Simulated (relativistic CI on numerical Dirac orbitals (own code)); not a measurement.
Level scheme of U⁹¹⁺

Computed by Dirac equation for one electron, model QED (radiative potential, 1s self-energy scaled to tabulated hydrogen-like ionisation energies) (own radial code, finite nucleus).

Configurations in the expansion: 1s, 2s, 2p, 3s, 3p, 3d, 4s, 4p, 4d, 4f, 5s, 5p, 5d, 5f, 5g, 6s, 6p, 6d. Levels of other configurations are missing.

The lowest level is 1s 2S_1/2, with 100 % of that term; Hund's rules for 1s give 2S with J = 1/2, in agreement.

```tsv
No.	Configuration	Term	J	E (eV)	%	Landé g
1	1s	2S	1/2	0	100	1.659
2	2p	2P°	1/2	97616	100	0.577
3	2s	2S	1/2	97690	100	1.913
4	2p	2P°	3/2	102177	100	1.272
5	3p	2P°	1/2	117151	100	0.628
6	3s	2S	1/2	117173	100	1.964
7	3d	2D	3/2	118509	100	0.772
8	3p	2P°	3/2	118512	100	1.306
9	3d	2D	5/2	118857	100	1.174
10	4p	2P°	1/2	123783	100	0.645
11	4s	2S	1/2	123792	100	1.981
12	4d	2D	3/2	124349	100	0.784
13	4p	2P°	3/2	124350	100	1.319
14	4f	2F°	5/2	124497	100	0.842
15	4d	2D	5/2	124497	100	1.186
16	4f	2F°	7/2	124567	100	1.129
17	5p	2P°	1/2	126769	100	0.653
18	5s	2S	1/2	126774	100	1.989
19	5d	2D	3/2	127055	100	0.790
20	5p	2P°	3/2	127056	100	1.324
21	5f	2F°	5/2	127131	100	0.847
22	5d	2D	5/2	127131	100	1.191
23	5g	2G	7/2	127167	100	0.879
24	5f	2F°	7/2	127167	100	1.134
25	5g	2G	9/2	127189	100	1.102
26	6p	2P°	1/2	128358	100	0.657
27	6s	2S	1/2	128361	100	1.993
28	6d	2D	3/2	128522	100	0.793
29	6p	2P°	3/2	128522	100	1.327
30	6d	2D	5/2	128566	100	1.194
```

Energies count from the lowest computed level; ° marks odd parity.

Cost: a run of the calculation behind this needed 2 s of wall time on one thread (processor not recorded).
